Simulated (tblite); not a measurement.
Task: What does the GFN2-xTB structure of `Cc1coc(F)p1` look like in three dimensions?

Result: 
```xyz
11
C4H4FOP angstrom
C     -1.751   -0.333    0.339
C     -0.276   -0.169    0.200
C      0.362    1.014    0.026
O      1.701    0.949   -0.078
C      2.095   -0.317    0.020
F      3.413   -0.483   -0.072
P      0.897   -1.517    0.242
H     -2.137   -0.976   -0.450
H     -2.247    0.633    0.281
H     -1.993   -0.798    1.293
H     -0.059    2.000   -0.041
```

Any rigid rotation of these coordinates is as good. Atoms count from 1 in this order. The C–P distances run from 1.711 Å (C5–P7, aromatic) to 1.787 Å (C2–P7, aromatic), a spread of 0.076 Å. The 2 C–C bonds span 1.355 Å (C2–C3, aromatic) to 1.491 Å (C1–C2, drawn single), a spread of 0.136 Å. O4 (furan-type oxygen) is bent (angle 109.6°). The 7 heavy atoms lie in one plane (0.000 Å rms).

Bonds between heavy atoms (Å): C1–C2 1.491, C2–C3 1.355, C3–O4 1.344, O4–C5 1.329, C5–F6 1.332, C5–P7 1.711, C2–P7 1.787.

Computed geometry: GFN2-xTB, gas phase.

Point group: Cs (every atom within 0.08 Å of its image). Its GFN2-xTB frequencies are all real (lowest 65 cm⁻¹).

On one thread of an Arm Neoverse V1, no GPU, shared host with 32 logical CPUs at a one-minute load of 14, this took 0.11 s of wall time. These figures are those of the optimisation.
